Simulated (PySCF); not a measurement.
Isomers of C5H10N2OSi.

All values: PBE0/pcSseg-1 (PySCF) at GFN2-xTB geometries, gas phase, one conformer each.

Question: Rank by the lowest IAO charge on any atom, lowest value first.
A. `[H]/[N:1]=[CH:2]\[C@@H:3]([NH:4][CH:5]=[O:6])[C@@H:7]1[CH2:8][SiH2:9]1` with N1–C2–C3–N4 9°, C2–C3–N4–C5 -123°, C3–N4–C5–O6 5°, C2–C3–C7–C8 166°
B. `[CH3:1][NH:2][SiH2:3]/[CH:4]=[C:5](/[C:6]#[N:7])[O:8][CH3:9]` with C1–N2–Si3–C4 -178°, N2–Si3–C4–C5 178°, C4–C5–O8–C9 -178°
C. `[CH2:1]=[N:2]/[CH:3]=[N:4]\[SiH2:5][C:6](=[CH2:7])[O:8][CH3:9]` with C1–N2–C3–N4 66°, C3–N4–Si5–C6 -117°, N4–Si5–C6–C7 7°, Si5–C6–O8–C9 179°
D. `[CH3:1][CH2:2][N:3]([SiH2:4][C:5]#[N:6])[C:7]([CH3:8])=[O:9]` with C1–C2–N3–Si4 83°, C2–N3–Si4–C5 -108°, C2–N3–C7–C8 -5°
E. `[NH2:1][SiH:2]([NH2:3])[CH2:4][c:5]1[cH:6][cH:7][cH:8][o:9]1` with H–N1–Si2–N3 176° and -51°, N1–Si2–N3–H -167° and -34°, N1–Si2–C4–C5 173°, Si2–C4–C5–C6 108°
F. `[CH3:1][N:2]([CH:3]=[O:4])[C@@H:5]1[CH:6]=[N:7][SiH2:8][CH2:9]1` with C1–N2–C3–O4 -178°, C1–N2–C5–C6 51°

Answer: E (-0.852 e), B (-0.676 e), C (-0.592 e), F (-0.574 e), A (-0.522 e), D (-0.496 e).

Question: Rank by the highest IAO charge on any atom, lowest value first.
A. `[CH3:1][O:2]/[C:3]([C:4]#[N:5])=[CH:6]/[Si@@H:7]([CH3:8])[NH2:9]` with C1–O2–C3–C4 0°, C3–C6–Si7–C8 -174°, C6–Si7–N9–H 58° and -164°
B. `[CH3:1][NH:2][SiH2:3]/[CH:4]=[C:5](/[C:6]#[N:7])[O:8][CH3:9]` with C1–N2–Si3–C4 -178°, N2–Si3–C4–C5 178°, C4–C5–O8–C9 -178°
C. `[NH2:1][SiH:2]([NH2:3])[CH2:4][c:5]1[cH:6][cH:7][cH:8][o:9]1` with H–N1–Si2–N3 176° and -51°, N1–Si2–N3–H -167° and -34°, N1–Si2–C4–C5 173°, Si2–C4–C5–C6 108°
D. `[CH2:1]=[N:2]/[CH:3]=[N:4]\[SiH2:5][C:6](=[CH2:7])[O:8][CH3:9]` with C1–N2–C3–N4 66°, C3–N4–Si5–C6 -117°, N4–Si5–C6–C7 7°, Si5–C6–O8–C9 179°
E. `[H]/[N:1]=[CH:2]\[C@@H:3]([NH:4][CH:5]=[O:6])[C@@H:7]1[CH2:8][SiH2:9]1` with N1–C2–C3–N4 9°, C2–C3–N4–C5 -123°, C3–N4–C5–O6 5°, C2–C3–C7–C8 166°

Answer: E (+0.627 e), D (+0.884 e), B (+0.906 e), A (+1.052 e), C (+1.164 e).

Question: Rank by the highest Hirshfeld charge on any atom, lowest value first.
A. `[CH3:1][N:2]([CH:3]=[O:4])[C@@H:5]1[CH:6]=[N:7][SiH2:8][CH2:9]1` with C1–N2–C3–O4 -178°, C1–N2–C5–C6 51°
B. `[CH3:1][NH:2][SiH2:3]/[CH:4]=[C:5](/[C:6]#[N:7])[O:8][CH3:9]` with C1–N2–Si3–C4 -178°, N2–Si3–C4–C5 178°, C4–C5–O8–C9 -178°
C. `[NH2:1][SiH:2]([NH2:3])[CH2:4][c:5]1[cH:6][cH:7][cH:8][o:9]1` with H–N1–Si2–N3 176° and -51°, N1–Si2–N3–H -167° and -34°, N1–Si2–C4–C5 173°, Si2–C4–C5–C6 108°
D. `[CH3:1][CH2:2][N:3]([SiH2:4][C:5]#[N:6])[C:7]([CH3:8])=[O:9]` with C1–C2–N3–Si4 83°, C2–N3–Si4–C5 -108°, C2–N3–C7–C8 -5°
E. `[H]/[N:1]=[CH:2]\[C@@H:3]([NH:4][CH:5]=[O:6])[C@@H:7]1[CH2:8][SiH2:9]1` with N1–C2–C3–N4 9°, C2–C3–N4–C5 -123°, C3–N4–C5–O6 5°, C2–C3–C7–C8 166°

Answer: E (+0.315 e), B (+0.349 e), A (+0.382 e), D (+0.396 e), C (+0.413 e).

All values together:

| SMILES | μ (D) | HOMO (eV) | LUMO (eV) | lowest IAO charge (e) | highest IAO charge (e) | lowest Hirshfeld charge (e) | highest Hirshfeld charge (e) |
| --- | --- | --- | --- | --- | --- | --- | --- |
| [H]/N=C\[C@@H](NC=O)[C@@H]1C[SiH2]1 | 3.64 | -7.15 | -0.17 | -0.522 (C) | +0.627 (Si) | -0.281 (O) | +0.315 (Si) |
| CO/C(C#N)=C/[Si@@H](C)N | 1.34 | -7.16 | -1.50 | -0.846 (N) | +1.052 (Si) | -0.322 (N) | +0.387 (Si) |
| N[SiH](N)Cc1ccco1 | 0.87 | -6.04 | 0.49 | -0.852 (N) | +1.164 (Si) | -0.326 (N) | +0.413 (Si) |
| C=N/C=N\[SiH2]C(=C)OC | 3.03 | -6.64 | -1.42 | -0.592 (N) | +0.884 (Si) | -0.259 (N) | +0.340 (Si) |
| CN[SiH2]/C=C(/C#N)OC | 2.49 | -6.77 | -1.51 | -0.676 (N) | +0.906 (Si) | -0.247 (N) | +0.349 (Si) |
| CN(C=O)[C@@H]1C=N[SiH2]C1 | 3.17 | -6.97 | -0.70 | -0.574 (C) | +0.875 (Si) | -0.286 (O) | +0.382 (Si) |
| CCN([SiH2]C#N)C(C)=O | 6.40 | -7.97 | -0.42 | -0.496 (O) | +0.889 (Si) | -0.241 (O) | +0.396 (Si) |

Conformers: `[H]/[N:1]=[CH:2]\[C@@H:3]([NH:4][CH:5]=[O:6])[C@@H:7]1[CH2:8][SiH2:9]1` with N1–C2–C3–N4 9°, C2–C3–N4–C5 -123°, C3–N4–C5–O6 5°, C2–C3–C7–C8 166°; `[CH3:1][O:2]/[C:3]([C:4]#[N:5])=[CH:6]/[Si@@H:7]([CH3:8])[NH2:9]` with C1–O2–C3–C4 0°, C3–C6–Si7–C8 -174°, C6–Si7–N9–H 58° and -164°; `[NH2:1][SiH:2]([NH2:3])[CH2:4][c:5]1[cH:6][cH:7][cH:8][o:9]1` with H–N1–Si2–N3 176° and -51°, N1–Si2–N3–H -167° and -34°, N1–Si2–C4–C5 173°, Si2–C4–C5–C6 108°; `[CH2:1]=[N:2]/[CH:3]=[N:4]\[SiH2:5][C:6](=[CH2:7])[O:8][CH3:9]` with C1–N2–C3–N4 66°, C3–N4–Si5–C6 -117°, N4–Si5–C6–C7 7°, Si5–C6–O8–C9 179°; `[CH3:1][NH:2][SiH2:3]/[CH:4]=[C:5](/[C:6]#[N:7])[O:8][CH3:9]` with C1–N2–Si3–C4 -178°, N2–Si3–C4–C5 178°, C4–C5–O8–C9 -178°; `[CH3:1][N:2]([CH:3]=[O:4])[C@@H:5]1[CH:6]=[N:7][SiH2:8][CH2:9]1` with C1–N2–C3–O4 -178°, C1–N2–C5–C6 51°; `[CH3:1][CH2:2][N:3]([SiH2:4][C:5]#[N:6])[C:7]([CH3:8])=[O:9]` with C1–C2–N3–Si4 83°, C2–N3–Si4–C5 -108°, C2–N3–C7–C8 -5°.

Time and hardware: 7 timed runs behind this (PBE0/pcSseg-1 NMR shielding; inputs of 19 atoms) took 31 to 93 s of wall time each (median 65 s), on one thread of various Arm Neoverse processors. The hosts were shared with other jobs, which can slow a run.
